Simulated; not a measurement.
The numbers below are computed, except where a source is named.
At55+, configuration [Ar] 3d10 4s2. Code: a radial shooting solver on a logarithmic mesh with Libxc functionals. Model: non-relativistic Kohn-Sham, TPSS, spin-polarised, spherical densities, point nucleus; meta-GGA in the generalised Kohn-Sham scheme; relativity is left out, which matters for an element this heavy.

Normalised radial functions P(r) = r R(r), r in bohr:

```
   r/bohr * 3d (the largest magnitude, 2.69, reaches the edge; | marks zero)
 0.001208 *
 0.001731 *
 0.002481 *
 0.003556 *
 0.005056 *
 0.007247 *
  0.01039 |*
  0.01477 |*
  0.02117 |   *
  0.03035 |       *
  0.04349 |                 *
  0.06185 |                              *
  0.08864 |                                              *
   0.1271 |                                                      *
   0.1807 |                                            *
    0.259 |                      *
   0.3712 |     *
    0.532 |*
   0.7564 *
    1.084 *
```

3d: eigenvalue -5754.9 eV, 0 radial nodes, <r> = 0.150 bohr, 90 % of the charge inside 0.230 bohr.

The calculation behind this took 0.11 s of wall time on one thread (processor not recorded).
